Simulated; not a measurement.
All-electron atom: Sr VIII in [Ar] 3d10 4s2 4p1 (the NIST ground configuration).

Method: Dirac Kohn-Sham, LDA (Slater exchange, Perdew-Wang correlation), spin-unpolarised, spherical densities, point nucleus; open shells are shared between the two j in proportion to 2j + 1; computed with a radial shooting solver on a logarithmic mesh with Libxc functionals.

Energy parts (Ry):
total: -6324.12635
kinetic: 6513.40265
electron-nucleus: -15024.04648
Hartree: 2382.61932
exchange-correlation: -196.10185

Orbitals (lengths in bohr, moments of r in powers of bohr):
orbital      occ.  eigenvalue (Ry)  <1/r>  small-component weight
1s1/2           2        -1177.326  38.95                1.90e-02
2s1/2           2        -166.3377  8.770                3.83e-03
2p1/2           2        -152.2469  8.749                3.83e-03
2p3/2           4        -147.2233  8.409                3.73e-03
3s1/2           2        -32.28049  2.940                9.72e-04
3p1/2           2        -27.15052  2.835                9.22e-04
3p3/2           4        -26.37250  2.754                8.94e-04
3d3/2           4        -17.32291  2.541                7.82e-04
3d5/2           6        -17.18568  2.521                7.75e-04
4s1/2           2         -9.82675  1.117                2.39e-04
4p1/2    0.333333         -8.34087  1.032                2.12e-04
4p3/2    0.666667         -8.20962  1.013                2.07e-04

The highest occupied level is 4p3/2 at -111.70 eV. For comparison, the ionisation energy in NIST's Atomic Spectra Database is 121.2 eV (semi-empirical). In exact Kohn-Sham theory the highest level is minus the ionisation energy, but local and semilocal functionals leave it too shallow, through self-interaction and a potential that decays too fast; potentials with the right tail come closer.

Beside tabulated values, note that spin-unpolarised runs miss the spin-polarisation part of the exchange energy of open shells.

The calculation behind this took 0.09 s of wall time on one thread (processor not recorded).
